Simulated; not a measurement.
Reactions of C₂H₆ClNSi (`C=C[SiH](N)Cl`).

Gas-phase electronic energies from the program, PBE0-D4/def2-TZVP geometries. CBS: MP2 limit from def2 TZ/QZ plus the TZ coupled-cluster correction, frozen cores. This one scheme is used for every species, atoms too. DFT in def2-TZVPP. B3LYP here is the variant with VWN-RPA as its local correlation; programs differ in this. No spin–orbit coupling; open shells (•) take unrestricted orbitals. Spin–orbit coupling would lower the free atoms: a little for C, Cl, Si. For Br outer-core shells are correlated without core-valence functions, so the limit isn't a true one: a few kJ/mol of doubt a bond, and 10 to 20 or more in all where bonds break to atoms. Scalar relativity is left out up to krypton. One conformer a species, not always the lowest.

```tsv
reaction	B3LYP-D4 (eV)
`C=C[SiH](N)Cl` → 2 C• + Cl• + 6 H• + N• + Si•	42.96
`C=C[SiH](N)Cl` + `N[SiH2]O[SiH](N)O` → `N[Si@H](Cl)O[Si@@H](N)O` + `C=C[SiH2]N`	0.06
`C=C[SiH](N)Cl` + CH₃OH → `C=C[SiH](N)OC` + HCl	0.02
`C=C[SiH](N)Cl` + HCl → `C=C[SiH](Cl)Cl` + NH₃	-0.36
`C=C[SiH](N)Cl` → `N=C([SiH3])CCl`	2.82
`C=C[SiH](N)Cl` + HBr → `C=C[SiH](Cl)Br` + NH₃	-0.30
`C=C[SiH](N)Cl` → `C/C(Cl)=N\[SiH3]`	1.86
`C=C[SiH](N)Cl` + `N[SiH](N)F` → `N[Si@H](F)N[Si@@H](N)Cl` + ethylene	-0.67
`C=C[SiH](N)Cl` → `C=CCl` + `N[SiH]`	3.33
`C=C[SiH](N)Cl` + NH₃ → `N[SiH](N)Cl` + ethylene	-0.61
```

(1) Give the CCSD(T)/CBS values in the same order. (An estimate is asked.)

Largest T1 diagnostic: 0.015, for `N[SiH]`.

## Answers

(1) The program gave: 42.97, 0.07, 0.04, -0.37, 2.91, -0.35, 2.05, -0.67, 3.47, -0.60 eV.

Wall times of runs on species here (2 to 15 atoms): PBE0-D4/def2-TZVPP single point (19 runs), 0.2 to 21 s each on 2 to 4 threads, plus one NVIDIA H100 GPU for 4 of the runs; PBE0-D4/def2-TZVP vibrational analysis (14 runs), 1.5 s to 5.3 min each on 2 to 4 threads. They ran on various AMD EPYC, Arm Neoverse and Intel Xeon processors (where recorded). Some hosts and some GPUs were shared, and the program was a development build.
